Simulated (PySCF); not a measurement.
C5H4OS.
Cartesian coordinates in Å at the GFN2-xTB level; atoms count from 1:
```
atom  x, y, z in Å
O1    -2.6864    0.5517    0.5622
C2    -1.8331   -0.2312    0.2268
C3    -0.4154    0.0698    0.0810
C4     0.5721   -0.8765   -0.3177
C5     1.8118   -0.3392   -0.3745
S6     1.8150    1.3322    0.0552
C7     0.1315    1.3073    0.3133
H8    -2.0836   -1.2856   -0.0050
H9     0.3496   -1.9029   -0.5472
H10    2.7344   -0.8142   -0.6422
H11   -0.3905    2.1913    0.6222
```

Method used: TDDFT PBE0/def2-SVPD, vertical, gas phase, core orbitals frozen in the response (PySCF 2.14.0, density-fitted response routines).

Ground-to-excited transition dipoles (e·a0, same axes as the geometry; the sign carries no meaning), for the states with f of 0.002 or more among the lowest 8:

| state | E (eV) | μx | μy | μz |
| --- | --- | --- | --- | --- |
| S2 | 4.801 | 0.131 | 0.391 | 0.080 |
| S3 | 5.247 | 1.218 | 0.461 | -0.073 |
| S5 | 6.249 | 0.020 | -0.032 | 0.122 |
| S6 | 6.398 | 1.271 | -0.234 | -0.260 |
| S8 | 6.787 | -0.436 | -0.436 | -0.044 |

(1) Work out the oscillator strengths.

(2) What is the point group, and which symmetry does each of these states have?

(3) Which bond between heavy atoms lies closest to the direction of the S6 transition dipole?

(4) What angle do the transition dipoles of S2 and S6 make?

(5) How is the summed strength of these states shared among x, y and z?

(6) What peak molar absorption coefficient would the strongest computed level give as a lone Gaussian band 0.3 eV wide at half height?

Answers

(1) f = (2/3) ΔE |μ|² with ΔE in hartree (27.2114 eV).

```json
{"state": "S2", "|μ|² (au)": "0.176", "|μ| (D)": "1.07", "f": "0.021"}
{"state": "S3", "|μ|² (au)": "1.701", "|μ| (D)": "3.31", "f": "0.219"}
{"state": "S5", "|μ|² (au)": "0.016", "|μ| (D)": "0.32", "f": "0.002"}
{"state": "S6", "|μ|² (au)": "1.738", "|μ| (D)": "3.35", "f": "0.272"}
{"state": "S8", "|μ|² (au)": "0.382", "|μ| (D)": "1.57", "f": "0.064"}
```

(2) Cs. The ground state is totally symmetric, so the direction of μ fixes the label. Polarised normal to the mirror plane, so A″: S5. Polarised in the mirror plane, so A′: S2, S3, S6 and S8.

(3) S6–C7, at 11° from it; next C2–C3 at 23°.

(4) |cos θ| = |μa·μb| / (|μa| |μb|) = 0.10, so θ ≈ 84° (taken between 0 and 90°, since the signs are arbitrary).

(5) (2/3) Σ ΔE μα² gives 0.477 for x, 0.086 for y and 0.015 for z, 0.578 in all.

(6) ε(max) = 2.175×10⁸ f / FWHM, with the width in cm⁻¹. S6: 2.175×10⁸ × 0.2724 / 2420 ≈ 24000 L mol⁻¹ cm⁻¹.

One conformer stands for the species.

Timing: the TDDFT PBE0/def2-SVPD run behind this (11 atoms in its input) took 20 s on one thread (processor not recorded).
